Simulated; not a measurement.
Species: Ti I. Configuration: [Ar] 3d2 4s2 (the NIST ground configuration). Method: Dirac Kohn-Sham, AM05, spin-unpolarised, spherical densities, finite nucleus; open shells are shared between the two j in proportion to 2j + 1; Fermi nuclear charge, rms radius 3.5921 fm; computed with a radial shooting solver on a logarithmic mesh with Libxc functionals.

Normalised radial functions P(r) = r R(r) (large component), r in bohr:

r          2p3/2    4s1/2
0.005161  0.0084   0.0285
0.007761  0.0184   0.0401
0.01158   0.0392   0.0544
0.01741   0.0829   0.0707
0.02618   0.1703   0.0846
0.03937   0.3341   0.0872
0.05921   0.6135   0.0648
0.08904   1.0233   0.0046
0.1339    1.4891  -0.0861
0.1998    1.7838  -0.1531
0.3004    1.6425  -0.1092
0.4517    1.0379   0.0784
0.6793    0.3877   0.2524
1.022     0.0688   0.1582
1.536     0.0042  -0.2063
2.31      0.0001  -0.5295
3.446     0.0000  -0.5589
5.183     0.0000  -0.3200
7.794     0.0000  -0.0928
11.72     0.0000  -0.0114

2p3/2: eigenvalue -441.70 eV, 0 radial nodes, <r> = 0.291 bohr, 90 % of the charge inside 0.479 bohr. 4s1/2: eigenvalue -4.415 eV, 3 radial nodes at r = 0.0911, 0.390, 1.24 bohr, <r> = 3.51 bohr, 90 % of the charge inside 5.30 bohr.

Timing: the run behind this needed 0.13 s on one thread (processor not recorded).
